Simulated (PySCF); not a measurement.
Choosing a molecule for a target property.

Each SMILES stands for a single optimised conformer of the isolated species, non-relativistic unless stated; the electronic structure was computed with PySCF and density fitting.

The conformers computed, where there is a choice (atom-mapped SMILES and torsion angles):
- `[SiH3:1][S:2][c:3]1[cH:4][cH:5][cH:6][s:7]1`: Si1–S2–C3–C4 -176°
- `[CH3:1][CH2:2][n:3]1[n:4][n:5][cH:6][c:7]1[Cl:8]`: C1–C2–N3–N4 98°
- `[SiH3:1][O:2][SiH2:3][O:4][SiH3:5]`: Si1–O2–Si3–O4 5°, O2–Si3–O4–Si5 5°

(1) Wanted: dipole moment between 0.8 D and 3 D (wB97X-D/def2-SVPD) and HOMO–LUMO gap above 10 eV (wB97X-D/def2-SVPD), at GFN2-xTB geometries. Which candidate meets both?
A. `CCN1N=NC=C1Cl`
B. `C=C1C=CC1=C`
C. `CC1=NCCO1`
D. `[SiH3]Sc1cccs1`

(2) Wanted: lowest triplet excitation (Tamm–Dancoff) between 3.3 eV and 4.9 eV (TDA wB97X-D/def2-SVPD) and HOMO energy above -9.2 eV (wB97X-D/def2-SVPD), at GFN2-xTB geometries. Which candidate meets both?
A. `[SiH3]Sc1cccs1`
B. `[SiH3]O[SiH2]O[SiH3]`
C. `CCn1nncc1Cl`
D. `CC1=NCCO1`
E. `C=C1C=CC1=C`

(3) Wanted: static isotropic polarisability below 76 au (wB97X-D/def2-SVPD) and lowest singlet excitation below 6 eV (TDDFT wB97X-D/def2-SVPD), at GFN2-xTB geometries. Which candidate meets both?
A. `CC1=NCCO1`
B. `C=C1C=CC1=C`
C. `[SiH3]Sc1cccs1`
D. `CCN1N=NC=C1Cl`

Answers

(1) C. Computed values:
```
       species  dipole moment  HOMO–LUMO gap
   C=C1C=CC1=C         0.68 D        9.34 eV
[SiH3]Sc1cccs1         1.01 D        8.97 eV
     CC1=NCCO1         1.26 D       11.34 eV
 CCN1N=NC=C1Cl         3.75 D       10.83 eV
```

(2) A. Computed values:
| species | lowest triplet excitation (Tamm–Dancoff) | HOMO energy |
| --- | --- | --- |
| C=C1C=CC1=C | 3.22 eV | -8.54 eV |
| [SiH3]Sc1cccs1 | 3.48 eV | -7.87 eV |
| CCn1nncc1Cl | 4.69 eV | -9.37 eV |
| CC1=NCCO1 | 5.02 eV | -8.98 eV |
| [SiH3]O[SiH2]O[SiH3] | 7.20 eV | -10.28 eV |

(3) B. Computed values:
| species | static isotropic polarisability | lowest singlet excitation |
| --- | --- | --- |
| CC1=NCCO1 | 56.0 au | 6.64 eV |
| C=C1C=CC1=C | 73.5 au | 5.18 eV |
| CCN1N=NC=C1Cl | 78.7 au | 5.79 eV |
| [SiH3]Sc1cccs1 | 110.3 au | 4.79 eV |

Time and hardware: 5 timed runs behind this (TDDFT wB97X-D/def2-SVPD; inputs of 12 to 14 atoms) took 23 s to 2.7 min of wall time each (median 37 s), on one thread (processor not recorded).
